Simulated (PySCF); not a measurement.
Predicted microwave data (PBE0/pcSseg-1 in PySCF (dipole) on a GFN2-xTB geometry, gas phase) for one isomer of C8H14N2:

```
Rotational constants : A = 3181, B = 727.0, C = 639.8 MHz
Dipole components    : |μa| = 0.53 D, |μb| = 1.78 D, |μc| = 0.20 D
Inertial defect      : -64.15 u·Å²
κ                    : -0.93
```

**Question.** Which structure is it? (One computed conformer of each.)
A. `[CH3:1][CH2:2][C:3]1=[N:4][N:5]([CH:6]2[CH2:7][CH2:8]2)[CH2:9][CH2:10]1` with C1–C2–C3–N4 112°, N4–N5–C6–C7 -133°, C3–N4–N5–C6 -151°, N5–C6–C7–C8 108°, N4–N5–C9–C10 14°, N5–C9–C10–C3 -12°
B. `Cc1cnn(C(C)(C)C)c1`
C. `[CH2:1]=[CH:2]/[C:3]([CH3:4])=[N:5]\[N:6]=[CH:7]/[CH:8]([CH3:9])[CH3:10]` with C1–C2–C3–C4 2°, C3–N5–N6–C7 102°, N6–C7–C8–C9 124°
D. `[CH2:1]=[CH:2][C:3]([CH:4]=[CH2:5])=[N:6][NH:7][CH2:8][CH2:9][CH3:10]` with C1–C2–C3–C4 6°, C2–C3–C4–C5 -127°, C3–N6–N7–C8 -166°, N6–N7–C8–C9 93°, N7–C8–C9–C10 -68°
E. `[CH2:1]=[CH:2]/[C:3]([CH3:4])=[N:5]\[N:6]=[C:7](/[CH3:8])[CH2:9][CH3:10]` with C1–C2–C3–C4 3°, C3–N5–N6–C7 101°, N6–C7–C9–C10 119°

**Answer.** A. It is CCC1=NN(C2CC2)CC1, a near-prolate asymmetric top, point group C1. The candidates at the same level (rigid rotor, commonest isotopes):

```csv
SMILES,A (MHz),B (MHz),C (MHz),μa (D),μb (D),μc (D),Δ (u·Å²),point group,rotor
Cc1cnn(C(C)(C)C)c1,2778,884.4,791.1,0.71,2.02,0.00,-114.54,near Cs,near-prolate asymmetric top
C=CC(C=C)=NNCCC,2136,719.4,651.0,1.45,1.85,0.27,-162.65,C1,near-prolate asymmetric top
C=C/C(C)=N\N=C(/C)CC,2452,659.8,594.4,0.35,1.31,1.55,-121.81,C1,near-prolate asymmetric top
C=C/C(C)=N\N=C/C(C)C,2249,690.4,609.2,0.37,1.64,1.15,-127.10,C1,near-prolate asymmetric top
CCC1=NN(C2CC2)CC1,3181,727.0,639.8,0.53,1.78,0.20,-64.15,C1,near-prolate asymmetric top
```

`Cc1cnn(C(C)(C)C)c1` has C 24 % too high; `C=CC(C=C)=NNCCC` has A 33 % too low; `C=C/C(C)=N\N=C(/C)CC` has A 23 % too low; `C=C/C(C)=N\N=C/C(C)C` has A 29 % too low. No structure here is proved a minimum.

Time and hardware: 5 timed runs behind this (PBE0/pcSseg-1 NMR shielding; inputs of 24 atoms) took 40 s to 2.4 min of wall time each (median 64 s), on one thread of Arm Neoverse V1 or Intel Xeon 6975P-C (where recorded). Some hosts were shared with other jobs, which can slow a run.
